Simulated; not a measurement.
Reactions of `CO[SiH2]N`.

Computed with an electronic-structure code on PBE0-D4/def2-TZVP structures; ΔE is electronic, products minus reactants. CBS: MP2 limit from def2 TZ/QZ plus the TZ coupled-cluster correction, frozen cores. This one scheme is used for every species. Functionals use def2-TZVPP. B3LYP here is the variant with VWN-RPA as its local correlation; programs differ in this. def2 core potentials past Kr. For Ge, Te outer-core shells are correlated without core-valence functions, which leaves a few kJ/mol of doubt a bond. Scalar relativity is left out up to krypton. One conformer a species, not always the lowest.

```tsv
reaction	B3LYP-D4 (kcal/mol)	CCSD(T)/CBS(def2) (kcal/mol)
`CO[SiH2]N` + `B[TeH]` → `B[Te][SiH2]N` + CH₃OH	12.6	11.7
`CO[SiH2]N` + `N[SiH2]S` → `N[SiH2]S[SiH2]N` + CH₃OH	7.3	6.8
`CO[SiH2]N` → NH₃ + `CO[SiH]`	56.2	58.4
`CO[SiH2]N` + `N[SiH](O)S` → `N[SiH2]S[SiH](N)O` + CH₃OH	5.1	5.1
`CO[SiH2]N` + `[OH][GeH3]` → `CO[SiH2][O][GeH3]` + NH₃	-14.5	-14.6
`CO[SiH2]N` + `N[Si](O)(Cl)Cl` → `N[SiH2]O[Si](N)(Cl)Cl` + CH₃OH	-5.9	-5.3
```

Largest T1 diagnostic: 0.015, for `CO[SiH]`.

Wall times of runs on species here: PBE0-D4/def2-TZVP vibrational analysis (8 runs), 7.5 s to 2.4 min each. They ran on 2 to 4 threads of various AMD EPYC, Arm Neoverse and Intel Xeon processors (where recorded). Some shared hosts; development build.
